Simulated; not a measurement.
All-electron atom: Db in [Rn] 5f14 6d3 7s2. Calculated with a radial shooting solver on a logarithmic mesh with Libxc functionals: scalar-relativistic Kohn-Sham, PBE, spin-unpolarised, spherical densities, point nucleus; hard spherical wall at 12 bohr.

Normalised radial functions P(r) = r R(r), r in bohr:

```
   r/bohr * 7s (the largest magnitude, 0.638, reaches the edge; | marks zero)
 0.001067                             | *
 0.001481                             | *
 0.002039                             | *
 0.002809                             | *
 0.003868                             | *
 0.005326                             | *
 0.007394                             |*
  0.01018                             |*
  0.01402                            *|
  0.01931                           * |
  0.02659                          *  |
  0.03692                          *  |
  0.05084                             *
  0.07001                             |  *
  0.09642                             |   *
   0.1328                             *
   0.1843                       *     |
   0.2538                          *  |
   0.3496                             |     *
   0.4814                             |      *
   0.6629                       *     |
   0.9129                *            |
    1.267                           * |
    1.745                             |               *
    2.403                             |                          *
     3.31                             |                        *
    4.558                             |             *
    6.328                             |    *
    8.714                             |*
       12                             *
```

7s: eigenvalue -6.409 eV, 6 radial nodes at r = 0.0117, 0.0503, 0.130, 0.282, 0.583, 1.32 bohr, <r> = 3.12 bohr, 90 % of the charge inside 4.60 bohr.

The run behind this took 0.25 s of wall time on one thread (processor not recorded).
